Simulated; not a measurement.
Results of a calculation; reference values are marked as such.
Exchange energies: the exact (Fock) value of the Kohn-Sham orbitals and density-functional approximations, in hartree. Species: S6+ [Ne]; Rn [Rn]; Zn+ [Ar] 3d10 4s1. Code: a radial shooting solver on a logarithmic mesh with Libxc functionals. Model: non-relativistic Kohn-Sham, r2SCAN, spin-polarised, spherical densities, point nucleus; meta-GGA in the generalised Kohn-Sham scheme. Every spin shell is full or empty, so the densities are truly spherical. Functionals are evaluated on that one density, not self-consistently.

functional	S6+	Rn	Zn+
exact	-22.7146	-387.410	-69.3789
LDA	-20.779	-372.95	-65.417
B88	-22.672	-387.46	-69.630
PBEsol	-21.847	-380.45	-67.705
OPTX	-22.701	-394.84	-70.065
AM05	-21.051	-373.66	-65.791
APBE	-22.789	-388.11	-69.916
revTPSS	-22.593	-383.76	-69.052
SCAN	-22.779	-387.46	-69.687
Tao-Mo	-22.652	-384.02	-69.163

Run times: 3 timed runs behind this took 0.08 to 0.24 s of wall time each, on one thread (processor not recorded).
